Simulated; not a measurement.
**Molecular dynamics of H₂Rh₁₈N**

input.yaml

```yaml
crystal:
  lattice:
    - [5.374012, 0.0, 0.0]
    - [4.030509, 6.981046, 0.0]
    - [0.0, 0.0, 17.387862]
  atoms:
    - { symbol: Rh, position: [0.1666667, 0.1111111, 0.0575114] }
    - { symbol: Rh, position: [0.6666667, 0.1111111, 0.0575114] }
    - { symbol: Rh, position: [0.1666667, 0.4444444, 0.0575114] }
    - { symbol: Rh, position: [0.6666667, 0.4444444, 0.0575114] }
    - { symbol: Rh, position: [0.1666667, 0.7777778, 0.0575114] }
    - { symbol: Rh, position: [0.6666667, 0.7777778, 0.0575114] }
    - { symbol: Rh, position: [-0.1666667, 0.2222222, 0.1836874] }
    - { symbol: Rh, position: [0.3333333, 0.2222222, 0.1836874] }
    - { symbol: Rh, position: [-0.1666667, 0.5555556, 0.1836874] }
    - { symbol: Rh, position: [0.3333333, 0.5555556, 0.1836874] }
    - { symbol: Rh, position: [-0.1666667, 0.8888889, 0.1836874] }
    - { symbol: Rh, position: [0.3333333, 0.8888889, 0.1836874] }
    - { symbol: Rh, position: [0.0, 0.0, 0.3098634] }
    - { symbol: Rh, position: [0.5, 0.0, 0.3098634] }
    - { symbol: Rh, position: [0.0, 0.3333333, 0.3098634] }
    - { symbol: Rh, position: [0.5, 0.3333333, 0.3098634] }
    - { symbol: Rh, position: [0.0, 0.6666667, 0.3098634] }
    - { symbol: Rh, position: [0.5, 0.6666667, 0.3098634] }
    - { symbol: "N", position: [0.7612608, 0.3118793, 0.5227597] }
    - { symbol: H, position: [0.8943408, 0.204704, 0.5572665] }
    - { symbol: H, position: [0.6281808, 0.4190545, 0.5572665] }
basis:
  ecutwfc: 420.0
kpoints:
  mp_grid: { grid: [2, 2, 1] }
hamiltonian:
  xc: pbe
scf:
  occupations: { method: fermi_dirac, width: 0.1 }
  lower_state_search: "off"
md:
  timestep: 0.5
  n_steps: 500
  ensemble: nve
  initial_velocities: zero
  seed: 708225
  initial_site_velocities:
    - { site: 18, velocity: [0.0, 0.0, -0.010974] }
    - { site: 19, velocity: [0.0, 0.0, -0.010974] }
    - { site: 20, velocity: [0.0, 0.0, -0.010974] }
  constraints: [{ sites: [0, 1, 2, 3, 4, 5] }]
```

Launched with:

```bash
$ dft run input.yaml --threads 4 --pin off --max-ram 10240MiB --backend cpu --events-out ev --progress --plain --runs-dir out
```

It starts from an unrelaxed structure (largest force component 2.03 eV/Å).

Output, in part (step lines):

```
md step     0: t =     0.00 fs  T =    51.6 K  F+E_penalty+E_count = -115657.93530568 eV  E_kin = 0.099996 eV  conserved = -115657.83530972 eV  (16 SCF iters)
md step     1: t =     0.50 fs  T =    54.6 K  F+E_penalty+E_count = -115657.94134834 eV  E_kin = 0.105911 eV  conserved = -115657.83543745 eV  (8 SCF iters)
md step     2: t =     1.00 fs  T =    61.1 K  F+E_penalty+E_count = -115657.95427667 eV  E_kin = 0.118527 eV  conserved = -115657.83574951 eV  (9 SCF iters)
md step     3: t =     1.50 fs  T =    68.7 K  F+E_penalty+E_count = -115657.96922980 eV  E_kin = 0.133142 eV  conserved = -115657.83608734 eV  (9 SCF iters)
md step     4: t =     2.00 fs  T =    74.6 K  F+E_penalty+E_count = -115657.98086892 eV  E_kin = 0.144568 eV  conserved = -115657.83630111 eV  (9 SCF iters)
md step     5: t =     2.50 fs  T =    77.0 K  F+E_penalty+E_count = -115657.98570077 eV  E_kin = 0.149379 eV  conserved = -115657.83632189 eV  (4 SCF iters)
md step     6: t =     3.00 fs  T =    75.8 K  F+E_penalty+E_count = -115657.98319738 eV  E_kin = 0.147026 eV  conserved = -115657.83617136 eV  (4 SCF iters)
md step     7: t =     3.50 fs  T =    72.0 K  F+E_penalty+E_count = -115657.97552498 eV  E_kin = 0.139598 eV  conserved = -115657.83592734 eV  (4 SCF iters)
[... lines left out ...]
md step   500: t =   250.00 fs  T =   769.1 K  F+E_penalty+E_count = -115659.32762074 eV  E_kin = 1.491183 eV  conserved = -115657.83643737 eV  (8 SCF iters)
```

The steps, from the saved trajectory:

| time (fs) | T (K) | potential energy less start (eV) | conserved less start (meV/atom) |
| --- | --- | --- | --- |
| 0 | 52 | 0.000 | 0.00 |
| 8 | 88 | -0.072 | -0.05 |
| 16 | 95 | -0.085 | -0.01 |
| 24 | 128 | -0.149 | -0.02 |
| 32 | 183 | -0.256 | -0.04 |
| 40 | 243 | -0.372 | 0.00 |
| 48 | 384 | -0.646 | -0.05 |
| 56 | 598 | -1.060 | -0.01 |
| 64 | 1007 | -1.853 | -0.02 |
| 72 | 1548 | -2.903 | -0.07 |
| 80 | 1279 | -2.382 | -0.07 |
| 88 | 151 | -0.192 | 0.02 |
| 96 | 1261 | -2.346 | -0.07 |
| 104 | 1478 | -2.766 | -0.05 |
| 112 | 975 | -1.792 | -0.04 |
| 120 | 507 | -0.882 | -0.01 |
| 128 | 291 | -0.466 | -0.04 |
| 136 | 222 | -0.331 | -0.02 |
| 144 | 206 | -0.301 | -0.03 |
| 152 | 253 | -0.390 | -0.02 |
| 160 | 368 | -0.614 | -0.04 |
| 168 | 367 | -0.612 | -0.04 |
| 176 | 265 | -0.414 | -0.01 |
| 184 | 340 | -0.561 | -0.03 |
| 192 | 579 | -1.023 | -0.05 |
| 200 | 745 | -1.346 | -0.03 |
| 208 | 1214 | -2.254 | -0.04 |
| 216 | 997 | -1.835 | -0.03 |
| 224 | 655 | -1.171 | -0.03 |
| 232 | 1326 | -2.473 | -0.09 |
| 240 | 1112 | -2.055 | 0.01 |
| 248 | 927 | -1.697 | -0.02 |

All steps were run. The conserved energy stayed within 0.16 meV per atom of its start (net change -0.054 meV per atom), so the integration is sound. A run of 0.25 ps of so small a system gives no equilibrium averages. Limits of this set-up: coarse k mesh, thin slab, slab without dipole correction, odd electron count without spin.

Mean squared displacements from the first frame to the last: Rh 0.01 Å², N 3.34 Å², H 4.65 Å².

Last frame:

```xyz
21
Lattice="5.3740 0.0000 0.0000 4.0305 6.9810 0.0000 0.0000 0.0000 17.3879" Properties=species:S:1:pos:R:3
Rh 1.343 0.776 1.000
Rh 4.030 0.776 1.000
Rh 2.687 3.103 1.000
Rh 5.374 3.103 1.000
Rh 4.030 5.430 1.000
Rh 6.718 5.430 1.000
Rh -0.005 1.551 3.124
Rh 2.683 1.599 3.258
Rh 1.341 3.830 3.154
Rh 4.015 3.828 3.146
Rh 2.677 6.199 3.205
Rh 5.373 6.173 3.219
Rh -0.006 -0.061 5.324
Rh 2.671 -0.013 5.307
Rh 1.492 2.266 5.357
Rh 3.942 2.300 5.423
Rh 2.695 4.602 5.298
Rh 5.349 4.703 5.299
N 5.026 2.632 7.349
H 5.253 1.667 7.433
H 5.059 3.575 7.798
```

Time of the run: 32 min on 4 threads of Intel(R) Xeon(R) Platinum 8488C (Sapphire Rapids), on a shared host, peak memory 2.5 GiB.
